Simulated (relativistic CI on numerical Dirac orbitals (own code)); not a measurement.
Line list: Electric-dipole lines, Bk⁷¹⁺

Method of calculation: Dirac-Coulomb-Breit CI, orbitals from a KLI potential per configuration, QED by a radiative potential, unscaled Slater integrals (own radial code, finite nucleus).

Configurations in the expansion (outside the closed core [Ne]): 3s²3p⁶3d⁸, 3s²3p⁵3d⁹, 3s²3p⁴3d¹⁰, 3s3p⁶3d⁹, 3p⁶3d¹⁰, 3s3p⁵3d¹⁰, 3s²3p⁶3d⁷4s, 3s²3p⁶3d⁷4p, 3s²3p⁴3d⁹4s, 3s²3p⁶3d⁷4d, 3s²3p⁵3d⁸4s, 3s²3p⁴3d⁹4p, 3s²3p⁶3d⁷4f, 3s²3p⁴3d⁹4d, 3s²3p⁵3d⁸4p, 3s²3p⁶3d⁶4s². Levels of other configurations are missing.

```csv
λ vac (Å),Lower,Upper,A (s⁻¹),gf,Branching (%)
3.1251,3s²3p⁶3d⁸ ³F4 [1],3s²3p⁵3d⁸4s ³D°3 [133],6.24e+13,6.39e-01,84.3
3.1567,3s²3p⁶3d⁸ ³F4 [1],3s²3p⁵3d⁸4s ³F°4 [125],5.39e+13,7.24e-01,92.7
3.1741,3s²3p⁶3d⁸ ¹D2 [2],3s²3p⁵3d⁸4s ³D°3 [123],6.56e+13,6.94e-01,89.5
3.1783,3s²3p⁶3d⁸ ³F4 [1],3s²3p⁵3d⁸4s ³G°5 [117],8.01e+13,1.33e+00,99.4
3.2930,3s²3p⁶3d⁸ ³F4 [1],3s²3p⁶3d⁷4p ³F°4 [95],5.06e+13,7.40e-01,91.4
3.4707,3s²3p⁶3d⁸ ³F4 [1],3s²3p⁶3d⁷4p ³G°5 [71],3.82e+13,7.59e-01,99.7
3.4825,3s²3p⁶3d⁸ ³F4 [1],3s²3p⁶3d⁷4p ⁵D°4 [65],2.97e+13,4.85e-01,99.7
3.4827,3s²3p⁶3d⁸ ¹G4 [6],3s²3p⁶3d⁷4p ¹G°4 [111],4.40e+13,7.20e-01,86.9
6.8628,3s²3p⁶3d⁸ ³F2 [8],3s²3p⁵3d⁹ ³D°1 [23],4.49e+13,9.50e-01,73.3
6.8897,3s²3p⁶3d⁸ ³F3 [4],3s²3p⁵3d⁹ ³F°3 [21],1.41e+13,7.00e-01,25.8
6.9092,3s²3p⁵3d⁹ ³F°3 [16],3s²3p⁴3d¹⁰ ¹D2 [29],5.22e+13,1.87e+00,73.6
6.9226,3s²3p⁶3d⁸ ³F3 [4],3s²3p⁵3d⁹ ³P°2 [20],1.69e+13,6.06e-01,32.8
6.9663,3s²3p⁶3d⁸ ¹G4 [6],3s²3p⁵3d⁹ ³F°3 [21],3.66e+13,1.86e+00,67.1
6.9769,3s²3p⁶3d⁸ ³P2 [5],3s²3p⁵3d⁹ ³P°2 [20],1.97e+13,7.19e-01,38.4
7.0520,3s²3p⁶3d⁸ ³F2 [8],3s²3p⁵3d⁹ ³F°2 [22],2.49e+13,9.28e-01,99.8
7.5947,3s²3p⁵3d⁹ ³F°4 [10],3s3p⁶3d⁹ ³D3 [24],3.63e+13,2.20e+00,65.3
15.287,3s²3p⁶3d⁷4s ⁵F5 [30],3s²3p⁵3d⁸4s ³F°4 [128],7.32e+12,2.31e+00,20.0
15.397,3s²3p⁶3d⁸ ³F4 [1],3s²3p⁵3d⁹ ³D°3 [12],6.16e+12,1.53e+00,91.3
15.711,3s²3p⁶3d⁸ ³F3 [4],3s²3p⁵3d⁹ ³D°2 [14],3.44e+12,6.37e-01,74.8
15.845,3s²3p⁶3d⁸ ¹G4 [6],3s²3p⁵3d⁹ ³F°3 [16],3.72e+12,9.79e-01,81.7
15.941,3s²3p⁵3d⁹ ³D°3 [12],3s²3p⁴3d¹⁰ ³P2 [18],6.48e+12,1.23e+00,68.5
16.121,3s²3p⁶3d⁸ ¹D2 [2],3s²3p⁵3d⁹ ¹D°2 [11],3.29e+12,6.41e-01,96.4
16.146,3s²3p⁶3d⁸ ³F4 [1],3s²3p⁵3d⁹ ³F°4 [10],1.44e+12,5.07e-01,92.8
18.627,3s²3p⁶3d⁷4p ³F°3 [43],3s²3p⁶3d⁷4d ³G4 [146],5.75e+12,2.69e+00,94.8
18.635,3s²3p⁶3d⁷4p ³G°5 [39],3s²3p⁶3d⁷4d ³H6 [137],6.43e+12,4.35e+00,99.0
20.336,3s²3p⁶3d⁷4s ⁵F4 [44],3s²3p⁶3d⁷4p ⁵G°5 [149],5.30e+12,3.62e+00,69.3
20.348,3s²3p⁶3d⁷4s ⁵F5 [30],3s²3p⁶3d⁷4p ⁵G°6 [92],5.27e+12,4.25e+00,100.0
20.348,3s²3p⁶3d⁷4s ³D3 [35],3s²3p⁶3d⁷4p ³F°4 [100],5.01e+12,2.80e+00,59.2
20.370,3s²3p⁶3d⁷4s ⁵F5 [46],3s²3p⁶3d⁷4p ⁵G°6 [152],5.24e+12,4.24e+00,98.1
20.442,3s²3p⁶3d⁷4s ³H6 [51],3s²3p⁶3d⁷4p ³I°7 [158],5.29e+12,4.97e+00,100.0
```

Terms are leading LS components. Brackets give the number of a level in order of energy, since labels repeat. The list gives strong lines, with weight on those to low levels, without lines whose two gauges differ by over a factor of 2.5, among the lowest 200 of 1385 levels, so that lines to higher ones, which can be the strongest, are missing. Levels whose partners in the same complex of configurations lie outside the list can be far off, and so can their lines. Rates are taken at the computed energies, electric ones in the length gauge.

At this charge energies of transitions that change n are usually good to better than 1 %, and those within a shell (Δn = 0) to a few per cent.

LS names give the leading component of a level, which can be under half, so a name can repeat, a term be missing and a line seem to break the LS rules.

Run time: the run behind this took 0.67 s of wall time on one thread (processor not recorded).
